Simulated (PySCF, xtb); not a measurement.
Al(F)3(NH3) (AlF3H3N), SMILES N.[F][Al]([F])[F] (of its parts, which are bonded in the computed structure), neutral, multiplicity 1.

GFN2-xTB (xtb) at its own geometry gives an orbital gap of 8.98 eV and a dipole moment of 6.78 D.

Geometry: B3LYP-D3(BJ)/def2-SVP.

### Question
What does B3LYP/def2-TZVP (PySCF) give? (The exact figures need the calculation; the answer reports its results.)

### Answer
gap 9.12 eV (levels -10.03 and -0.92 eV), dipole 6.31 D.
